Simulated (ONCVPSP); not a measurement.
**Scattering properties, ONCV potential for Sr (Z = 38)**

- Element: strontium
- Generator: ONCVPSP 4.0.1
- Type: optimised norm-conserving Vanderbilt (ONCV)
- Functional: PBEsol
- Relativity: scalar-relativistic
- Frozen core: [Ar] 3d10
- Valence charge: 10
- Reference configuration: 4s2 4p6 5s2
- Partial waves: 4s+5s: rc 2.35 bohr, ncon 4, nbas 8, qcut 5.5 1/bohr, 3 projectors, debl 0.9 Ha; 4p: rc 1.70 bohr, ncon 4, nbas 8, qcut 5.3 1/bohr, 1 projector; d scattering state at 0.33 Ha: rc 1.70 bohr, ncon 3, nbas 8, qcut 6.1 1/bohr, local
- Local potential: the d channel
- Core correction: Teter function fitted to the true core (icmod 2), fcfact 0.3

In the d channel the program set the typed energies aside and used 0.050 Ha.

The phase is arctan(r·R′/R) of the radial function R(r), unwrapped; energies in Ha, scanned from -3 to 5 Ha. A pole is an energy at which the radial function vanishes at the test radius. The pseudo phase is shifted by a multiple of π to meet the all-electron one at the reference energy, and phase errors are pseudo minus all-electron; the curves can meet again beyond the range given. Levels narrower than the energy grid can be missing from the lists of poles.

```tsv
channel	radius (bohr)	reference energy (Ha)	poles, all-electron	poles, pseudo	unbroken range about the reference energy with phases within 0.05 rad	phase error 1 Ha above the reference energy (rad)
s	2.39	-0.13	-1.35, 2.83	-1.35, 2.83	the whole range	+0.000
p	1.73	-0.84	0.62	0.63	below 2.9	+0.001
d	1.73	0.05	2.34	2.32	below 4.8	-0.001
```

Phases in the p channel:

| E (Ha) | all-electron | pseudo |
| --- | --- | --- |
| -2.98 | 1.090 | 1.093 |
| -2.76 | 1.033 | 1.037 |
| -2.54 | 0.956 | 0.961 |
| -2.32 | 0.849 | 0.854 |
| -2.10 | 0.691 | 0.696 |
| -1.88 | 0.449 | 0.455 |
| -1.66 | 0.093 | 0.099 |
| -1.44 | -0.339 | -0.336 |
| -1.22 | -0.720 | -0.719 |
| -1.00 | -0.986 | -0.986 |
| -0.78 | -1.161 | -1.161 |
| -0.56 | -1.280 | -1.279 |
| -0.34 | -1.365 | -1.364 |
| -0.12 | -1.429 | -1.428 |
| 0.10 | -1.480 | -1.479 |
| 0.32 | -1.522 | -1.521 |
| 0.54 | -1.558 | -1.557 |
| 0.76 | -1.590 | -1.589 |
| 0.98 | -1.620 | -1.619 |
| 1.20 | -1.649 | -1.648 |
| 1.42 | -1.677 | -1.677 |
| 1.64 | -1.706 | -1.707 |
| 1.86 | -1.737 | -1.740 |
| 2.08 | -1.771 | -1.777 |
| 2.30 | -1.810 | -1.820 |
| 2.52 | -1.856 | -1.874 |
| 2.74 | -1.912 | -1.945 |
| 2.96 | -1.984 | -2.045 |
| 3.18 | -2.083 | -2.196 |
| 3.40 | -2.223 | -2.444 |
| 3.62 | -2.434 | -2.856 |
| 3.84 | -2.750 | -3.397 |
| 4.06 | -3.169 | -3.839 |
| 4.28 | -3.581 | -4.108 |
| 4.50 | -3.885 | -4.269 |
| 4.72 | -4.086 | -4.373 |
| 4.94 | -4.219 | -4.446 |

The ONCVPSP run behind this needed 4.4 s on one thread (processor not recorded).
